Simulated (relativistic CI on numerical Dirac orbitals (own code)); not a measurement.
# The 56-electron sequence from Cm XLI to Lr XLVIII

These numbers are calculated, not measured: Dirac-Coulomb-Breit CI, separate exchange-only KLI orbitals for each configuration, model QED (radiative potential, 1s self-energy scaled to tabulated hydrogen-like ionisation energies), unscaled Slater integrals (own radial code, finite nucleus).

Configurations in the expansion (outside the closed core [Kr] 4d10): 4f⁸5s², 4f¹⁰, 4f²5s²5p⁶, 5s²5p⁶6s², 4f⁹5s. The list is cut by size and lacks configurations that can hold low levels.

Energies above each ion's lowest level, in cm⁻¹. Levels are followed by their leading LS label, which can pass from one level to another where the coupling changes.

```
      Ion  4f¹⁰ ⁵I8  4f¹⁰ ³G5  4f¹⁰ ³D2  4f¹⁰ ³H6  4f¹⁰ ³F4
   Cm XLI       0.0   54172.5   63528.9   84186.6  100025.6
  Bk XLII       0.0   55186.4   64602.7   86623.3  102504.4
 Cf XLIII       0.0   56206.3   65685.5   89049.0  104983.6
  Es XLIV       0.0   57232.7   66777.9   91464.8  107463.8
   Fm XLV       0.0   58265.7   67880.1   93872.0  109945.6
  Md XLVI       0.0   59305.5   68992.5   96271.0  112429.7
 No XLVII       0.0   60352.4   70115.4   98662.9  114916.3
Lr XLVIII       0.0   61406.5   71249.1  101048.1  117406.1
```

The lowest level keeps the configuration 4f¹⁰ and J = 8 throughout.

Between Z = 100 and 103 the energy of 4f¹⁰ ³G5 follows a local power law Z^1.8. For orientation: electrostatic splittings inside a shell grow about linearly with the screened charge, excitations that change n as its square, and fine structure as its fourth power; written in Z itself the exponents are larger, since the screened charge grows faster in proportion.

Run times: 8 timed runs behind this took 0.65 to 0.7 s of wall time each (median 0.66 s), on one thread (processor not recorded).
